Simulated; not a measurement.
Computed with PBE-D3(BJ)/def2-SVP. All species are isolated molecules in the gas phase. One relaxed conformer stands for a flexible species; it need not be the lowest.  In the def2 sets, heavy atoms carry core potentials.

Reference species: football cage [(HSn)11(isopropylSn)O14(OH)6]2+, five-coordinate site (charge +2, multiplicity 1).

| Property | Value |
|---|---|
| HOMO | -11.59 eV |
| LUMO | -8.15 eV |
| HOMO–LUMO gap | 3.44 eV |

Changed species: football cage [(HSn)11(trifluoromethylSn)O14(OH)6]2+, five-coordinate site (Y = trifluoromethyl; the reference has Y = isopropyl).

**Question.** Give the shifts of the HOMO, LUMO and HOMO–LUMO gap.

**Answer.** the HOMO falls by 0.55 eV, to -12.14 eV; the LUMO falls by 0.26 eV, to -8.41 eV; the HOMO–LUMO gap goes up by 0.28 eV, to 3.72 eV.
